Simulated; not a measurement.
Reactions of ClGaGeH4 (`[Cl][GaH][GeH3]`).

Calculated with an electronic-structure code (gas phase, PBE0-D4/def2-TZVP geometries, no zero-point term in ΔE). CBS: MP2 limit from def2 TZ/QZ plus the TZ coupled-cluster correction, frozen cores. This one scheme is used for every species. Double bonds are as drawn, so ΔE can hold a change between cis and trans. DFT in def2-TZVPP. def2 core potentials past Kr. For Br, Ga, Ge, I outer-core shells are correlated without core-valence functions, which leaves a few kJ/mol of doubt a bond. Scalar relativity is left out up to krypton. Each species was taken in one conformer, which may not be the lowest.

```
                                                            reaction  CCSD/CBS(def2) (kJ/mol)  PBE0-D4 (kJ/mol)  MP2/CBS(def2) (kJ/mol)  CCSD(T)/CBS(def2) (kJ/mol)
      `[Cl][GaH][GeH3]` + `C1=CN1` → `[GeH3][N]1C=C1` + `[Cl][GaH2]`                       59                65                      52                          57
             `[Cl][GaH][GeH3]` + `CCNC` → `CC[N](C)[GaH][Cl]` + GeH₄                      -12                -2                     -22                         -16
                    `[Cl][GaH][GeH3]` + H₂O → `[OH][GaH][Cl]` + GeH₄                      -24               -18                     -27                         -24
     `[Cl][GaH][GeH3]` + `C=CBr` → `[Cl][GaH2]` + `[GeH3]/[CH]=C\Br`                       52                57                      45                          50
                 `[Cl][GaH][GeH3]` + HI → `[GeH3][I]` + `[Cl][GaH2]`                      -41               -39                     -48                         -40
  `[Cl][GaH][GeH3]` + `O[SiH2]F` → `F[SiH2][O][GeH3]` + `[Cl][GaH2]`                        5                15                       5                           6
                    `[Cl][GaH][GeH3]` + H₂S → `[SH][GaH][Cl]` + GeH₄                      -54               -53                     -60                         -55
`[Cl][GaH][GeH3]` + `F/C=C/Br` → `[Cl][GaH][Br]` + `F/C=[CH]/[GeH3]`                     -152              -141                    -157                        -150
```

Largest T1 diagnostic: 0.013, for `[OH][GaH][Cl]`.

Wall-clock times of runs on species here (2 to 15 atoms): PBE0-D4/def2-TZVPP single point (20 runs), 0.2 to 11 s each on 2 to 4 threads, plus one NVIDIA H100 GPU for one of the runs; PBE0-D4/def2-TZVP relaxation (20 runs), 0.6 to 52 s each on 2 to 4 threads, plus one NVIDIA H100 GPU for one of the runs; CCSD(T)/def2-TZVPP single point (20 runs), 0.3 s to 3.1 min each on 2 to 4 threads, plus one NVIDIA H100 GPU for 2 of the runs; PBE0-D4/def2-TZVP vibrational analysis (17 runs), 0.8 s to 2.4 min each on 2 to 4 threads. They ran on various AMD EPYC, Arm Neoverse and Intel Xeon processors (where recorded). Some hosts and some GPUs were shared with other jobs. The program was a development build.
